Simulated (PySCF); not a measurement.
Some computed properties have been withheld. Give your best values.

C₁₂H₁₁N.
InChI=1S/C12H11N/c1-2-5-11(6-3-1)9-12-7-4-8-13-10-12/h1-8,10H,9H2

Conformer (atom-mapped SMILES and torsion angles): `[cH:1]1[cH:2][cH:3][c:4]([CH2:5][c:6]2[cH:7][cH:8][cH:9][n:10][cH:11]2)[cH:12][cH:13]1`: C3–C4–C5–C6 116°, C4–C5–C6–C7 -59°.

```csv
property,level,value
point group,PBE0-D3(BJ)/def2-SVP,C1
"rotational constants A, B, C",PBE0-D3(BJ)/def2-SVP,"2.026, 0.430, 0.424 GHz"
dipole moment,wB97X-D/def2-SVPD,?
HOMO energy,wB97X-D/def2-SVPD,-8.85 eV
LUMO energy,wB97X-D/def2-SVPD,?
lowest singlet excitation,TDDFT wB97X-D/def2-SVPD,?
strongest line among the 10 lowest singlet transitions,TDDFT wB97X-D/def2-SVPD,"S8 at 6.82 eV (182 nm, f = 0.708)"
lowest triplet excitation (Tamm–Dancoff),TDA wB97X-D/def2-SVPD,?
static isotropic polarisability,wB97X-D/def2-SVPD,141.0 au
electronic spatial extent ⟨r²⟩ about the centre of nuclear charge,wB97X-D/def2-SVPD,2740 bohr²
13C chemical shifts (computed TMS as zero) by class,GIAO B97-2/pcSseg-1,"151.6 (1 C), 150.6 (1 C), 144.3 (1 C), 139.5 (1 C), 139.4 (1 C), 132.0 (2 C), 131.1 (2 C), 129.0 (1 C), 125.3 (1 C), 41.6 (1 C) ppm"
1H chemical shifts (computed TMS as zero) by class,GIAO B97-2/pcSseg-1,"8.66 (1 H), 8.55 (1 H), 7.34 (2 H), 7.30 (1 H), 7.26 (1 H), 7.22 (2 H), 7.01 (1 H), 3.71 (2 H) ppm"
"isotropic shieldings of nuclei other than C and H, by class",GIAO B97-2/pcSseg-1,-90 (1 N) ppm
largest of the computed one-bond spin–spin couplings (means over like bonds),"B3LYP/pcJ-1, spin–dipole term left out","13C–1H +186.8, 13C–1H +184.2, 13C–1H +169.5, 13C–1H +167.4, 13C–1H +166.7, 13C–1H +166.2 (×2), 13C–1H +164.4 (×2), 13C–1H +133.4 (×2) Hz"
```

The electronic properties come from PySCF, for the isolated species, density fitting. Isolated species at its PBE0-D3(BJ)/def2-SVP geometry (one conformer only). NMR classes are plain means over equivalent atoms (diastereotopic ones count apart unless rotation or inversion swaps them), as if these changed places fast; in this geometry the members of some classes differ.

The lowest triplet excitation (Tamm–Dancoff)?

4.15 eV.

The LUMO energy?

0.85 eV.

What is the dipole moment?

2.40 D.

The lowest singlet excitation?

4.97 eV (249 nm, f = 0.004).

In atomic units the dipole is 0.94 e·bohr (1 au = 2.5417 D). The vertical singlet–triplet gap S1 − T1 is 0.82 eV (TDDFT singlet less Tamm–Dancoff triplet). With B = h/(8π²I), that is 505.379 GHz u Å² over I, the principal moments of inertia are 249.5, 1174.8 and 1191.7 u Å² (most abundant isotopes); the inertial defect Ic − Ia − Ib is -232.6 u Å² (zero for a rigid planar frame, negative otherwise).

Wall time of the runs with 24 atoms in the input: B97-2/pcSseg-1 NMR shielding, 61 s; TDDFT wB97X-D/def2-SVPD, 2.5 min; B3LYP/pcJ-1 indirect spin-spin coupling, 3.3 min; PBE0-D3(BJ)/def2-SVP geometry optimisation, 4.8 min. They ran on 2 threads of Intel Xeon Platinum 8259CL. The times give a sense of scale, and aren't a controlled comparison. The hosts were shared with other jobs.
